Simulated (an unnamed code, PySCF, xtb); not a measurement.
Stretching the Al1–H3 bond in AlFHI (SMILES [F][AlH][I]) (multiplicity 1 held, fragments rigid). Energies count from the point at 1.559 Å.
Geometry at that point (charge 0, multiplicity 1):
```xyz
4

Al    -0.1596    -0.9343    -1.3185
F     -1.7315    -1.3350    -1.6085
H      0.9483    -1.4609    -2.2810
I      0.3153     0.4834     0.6396
```

Restricted levels (R-, RO-) in cc, def2 and unpolarised 6-31G sets keep to the state of the molecule at rest. Unrestricted levels (U-) break spin symmetry where that is lower. Active spaces are followed from a long bond inwards. Curves can end on different states.

Correlated levels freeze the cores. Filled d and f shells under p-block atoms count as core. Rows in LANL2DZ carry no dispersion term and start afresh at each structure. LANL2DZ brings its own core potentials from Na on.

Programs: unnamed code; PySCF for LANL2DZ rows; xtb for the GFN methods. Values without a source in brackets are computed. In def2 rows elements past Kr take small-core potentials, without spin–orbit coupling. The GFN methods have no spin term and hold the electronic entropy of 300 K.

| level | energy at R = 4.989 Å (kcal/mol) |
|---|---|
| GFN2-xTB | 108.55 |
| R-r2SCAN/def2-TZVPP | ___ |
| R-B3LYP/LANL2DZ | ___ |
| U-MP2/def2-TZVPP | 82.59 |
| R-SCS-MP2/def2-TZVPP | 107.24 |
| U-CCSD/def2-TZVPP | 85.88 |
| R-CCSD(T)/def2-TZVPP | 77.66 |
| U-CCSD(T)/def2-TZVPP | 85.73 |
| SC-NEVPT2 on CASSCF(2,2)/def2-TZVPP | 81.18 |

Coupled cluster on a closed-shell reference breaks down this far out, where its curve can turn over: the R-CCSD(T) value of 77.66 kcal/mol, below the 85.73 of U-CCSD(T), reflects a failure of the method and is not the bond's true energy.

**Question.** Some entries are withheld; supply them.

**Answer.** 
- R-r2SCAN/def2-TZVPP, energy at R = 4.989 Å (kcal/mol): 117.43
- R-B3LYP/LANL2DZ, energy at R = 4.989 Å (kcal/mol): 121.06

Doubts at one or more of the structures used: a restricted determinant that unrestricted orbitals would lower (R-r2SCAN/def2-TZVPP, R-SCS-MP2/def2-TZVPP, R-CCSD(T)/def2-TZVPP); a spin-contaminated determinant (U-MP2/def2-TZVPP, U-CCSD/def2-TZVPP, U-CCSD(T)/def2-TZVPP); other coupled-cluster roots lie near (R-CCSD(T)/def2-TZVPP); T1 above 0.05 (R-CCSD(T)/def2-TZVPP).
